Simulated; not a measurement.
The gradient vanishes at this geometry of [AlF(CH3)]+ (point group C3v).

```xyz
6

Al     1.1585     0.0000    -0.2381
F      2.7446     0.0000    -0.5653
C     -0.7185     0.0000     0.1480
H     -1.2715     0.0000    -0.8032
H     -0.9566    -0.9033     0.7293
H     -0.9566     0.9033     0.7293
```
Charge +1, spin multiplicity 1.

Minimum or saddle, according to PBE/def2-TZVP, restricted?

Minimum. Modes (cm⁻¹): 142, 142, 564, 729, 730, 965, 1167, 1364, 1364, 2971, 3074, 3074.
